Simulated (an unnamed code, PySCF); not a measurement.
Gas-phase reaction R1 + R2 → P1, each structure at its B3LYP-D3(BJ)/def2-TZVP stationary point, reached from a drawn start (curvature not checked).
P1, CH4O2 (SMILES C=O.O) (charge 0, multiplicity 1):
```xyz
7

C     -0.064     0.042     1.268
O      1.137     0.102     1.280
H     -0.603    -0.920     1.342
H     -0.697     0.943     1.189
O     -0.230     0.135    -1.547
H     -0.240    -0.552    -2.222
H      0.697     0.250    -1.310
```
R1: CH2O (SMILES C=O), charge 0, multiplicity 1.
R2, H2O (SMILES O) (charge 0, multiplicity 1):
```json
[
 {"atom": "O", "x (Å)": "0.0000", "y (Å)": "0.0000", "z (Å)": "0.3896"},
 {"atom": "H", "x (Å)": "0.0000", "y (Å)": "0.7650", "z (Å)": "-0.1949"},
 {"atom": "H", "x (Å)": "0.0000", "y (Å)": "-0.7650", "z (Å)": "-0.1949"}
]
```

P less R. No zero-point or thermal terms. One arrangement of each flexible species, with no search for the lowest. No counterpoise correction.

Frozen-core correlation throughout. CBS: X⁻³ extrapolation of the correlation energy, Hartree–Fock from the larger set.

Run with the unnamed code with Gaussian orbitals; PySCF for the D3/D4 terms. No computed number here is a measurement.

```csv
level,reaction energy (meV)
HF/aug-cc-pVDZ,-89.4
PBE-D3(BJ)/def2-TZVPPD,-135.8
BLYP-D4/def2-TZVPPD,-121.0
revPBE/def2-TZVPPD,-42.9
revPBE-D3(BJ)/def2-TZVPPD,-109.9
B3LYP/def2-TZVPPD,-85.2
MP2/aug-cc-pVDZ,-144.9
"MP2/CBS(aug-cc-pVTZ, aug-cc-pVQZ)",?
"CCSD(T)/CBS(aug-cc-pVTZ, aug-cc-pVQZ)",?
```

Problem. Complete the blanks.

Solution. 
- MP2/CBS(aug-cc-pVTZ, aug-cc-pVQZ), reaction energy (meV): -135.3
- CCSD(T)/CBS(aug-cc-pVTZ, aug-cc-pVQZ), reaction energy (meV): -133.8
